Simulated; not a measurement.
```yaml
crystal:
  periodic: [false, false, false]
  atoms:
    - {symbol: C, position_ang: [1.001009, 0.872568, 0.888578]}
    - {symbol: C, position_ang: [0.244348, 0.212998, 0.216758]}
    - {symbol: Zn, position_ang: [-0.912076, -0.795036, -0.809713]}
    - {symbol: F, position_ang: [-2.002400, -1.745458, -1.777358]}
    - {symbol: H, position_ang: [1.669120, 1.454929, 1.481735]}
basis:
  gaussian: {orbitals: def2-mTZVPP}
hamiltonian: {xc: {name: rPW86-PBE}, dispersion: d3bj}
scf: {lower_state_search: off}
output: {forces: true}
```

```sh
$ dft run in.yaml --threads 2 --pin off --events-out ev --progress --plain --max-ram 4352MiB
```

Output, abridged:

```
Functional definition: rPW86-PBE
956 factors; their error is unknown
mean field evaluation 1: about -53238.5650 eV, gradient 1.2e2 eV
mean field evaluation 2: about -53094.5129 eV, gradient 3.0e2 eV
mean field evaluation 4: about -53247.6498 eV, gradient 6.2e1 eV
mean field evaluation 8: about -53258.4545 eV, gradient 7.0e-1 eV
mean field evaluation 16: about -53258.4423 eV, gradient 8.6e-5 eV
mean field -53258.44225008 eV, -1957.2116528219 hartree, gradient 2.0e-6 eV, S^2 0.000000; 0 other end points of the search recorded, 0 dependent functions left out
reference -53258.44234711 eV, -1957.2116563877 hartree; 26, 26 occupied and 74, 74 virtual orbitals, 956 factors
Total energy: -53258.51756402 eV, -1957.2144205579 hartree
Atom 0 at     1.001009     0.872568     0.888578 Å, force     0.550939     0.480197     0.489005 eV/Å
Atom 1 at     0.244348     0.212998     0.216758 Å, force    -0.476479    -0.415318    -0.422933 eV/Å
Atom 2 at    -0.912076    -0.795036    -0.809713 Å, force     0.177443     0.154672     0.157537 eV/Å
Atom 3 at    -2.002400    -1.745458    -1.777358 Å, force    -0.314574    -0.274207    -0.279265 eV/Å
Atom 4 at     1.669120     1.454929     1.481735 Å, force     0.062672     0.054656     0.055656 eV/Å
Dipole moment:     0.278816     0.243037     0.247448 e Å
Checks for a lower state left out: stability, starts, cluster_reference, orbital_swaps, neighbouring_geometries, increment
```

It took 2 s on 2 threads of an Arm Neoverse V1 on a shared host, with 0.13 GiB of host memory at the peak.
